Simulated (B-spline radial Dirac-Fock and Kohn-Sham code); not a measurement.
Es⁶²⁺: L3-M23M23 lines in intermediate coupling

System: einsteinium as Es⁶²⁺ in the configuration [Kr] 4d1.

The run's input, task.json:

```json
{"items": [{
  "Z": 99,
  "q": 62,
  "cfg": [[1, 0, 2], [2, 0, 2], [2, 1, 6], [3, 0, 2], [3, 1, 6], [3, 2, 10], [4, 0, 2], [4, 1, 6], [4, 2, 1]],
  "A": 252,
  "rrms": 5.8505,
  "do": ["binding", "quiet", "double"]
}]}
```

Command: `python xray_run.py task.json out`

These are calculated numbers from a radial finite-basis atomic code; the model is Dirac-Fock energy differences between relaxed states, corrected for Breit and QED terms. The two-hole levels come from diagonalising the Coulomb interaction among the jj configurations; intensities are independent-particle Coulomb rates. Kinetic energies are from the vacuum level. Correlation energy is missing from these numbers. Open outer shells are spectators and are not coupled to the holes.

```
kinetic energy (eV)  J  leading jj holes (weight)  leading LS term (weight)
             3585.6  0                M2M2 (1.00)                ³P0 (0.66)
             4950.7  2                M2M3 (1.00)                ¹D2 (0.67)
             4964.3  1                M2M3 (1.00)                ³P1 (1.00)
             6286.4  0                M3M3 (1.00)                ¹S0 (0.66)
             6314.0  2                M3M3 (1.00)                ³P2 (0.67)
```

The intensity is shared as follows: 6314.0 eV 39.4 %, 4950.7 eV 33.6 %, 4964.3 eV 14.7 %, 6286.4 eV 12.3 %, 3585.6 eV 0.0 %.

The strongest line, by its leading LS label ³P2, lies at 6314.0 eV. The mean weight of the leading component is 1.00 in jj and 0.73 in LS coupling, so jj labels describe these levels better.
